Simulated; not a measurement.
Values are calculated unless marked as measured or tabulated.
Species: Cs4+. Configuration: [Kr] 4d10 5s2 5p3. Level of theory: scalar-relativistic Kohn-Sham, LDA (Slater exchange, Perdew-Wang correlation), spin-polarised, spherical densities, finite nucleus; open shells are filled with parallel spins first (spin-orbit coupling, left out, can overturn this in heavy ions); Fermi nuclear charge, rms radius 4.8041 fm (a radial shooting solver on a logarithmic mesh with Libxc functionals).

Radial electron density D(r) = 4 pi r^2 rho(r):

```
   r/bohr * D(r) (the largest magnitude, 93.4, reaches the edge; | marks zero)
 0.002775 |      *
 0.003672 |          *
 0.004858 |               *
 0.006428 |                     *
 0.008505 |                            *
  0.01116 |                                   *
  0.01477 |                                        *
  0.01954 |                                         *
  0.02586 |                                       *
  0.03421 |                                    *
  0.04527 |                                       *
  0.05942 |                                               *
  0.07862 |                                                      *
    0.104 |                                                 *
   0.1376 |                                        *
   0.1821 |                                         *
    0.241 |                                             *
   0.3163 |                                 *
   0.4185 |                 *
   0.5537 |                *
   0.7326 |                *
   0.9694 |         *
    1.272 |    *
    1.684 |  *
    2.228 |*
    2.947 *
      3.9 *
     5.16 *
```

D(r) has 4 maxima, at r = 0.0183, 0.0805, 0.230, 0.650 bohr, and minima at 0.0353, 0.152, 0.476 bohr, inside which lie 1.97, 11.17, 28.93 electrons.

The calculation behind this took 0.3 s (wall time) on one thread (processor not recorded).
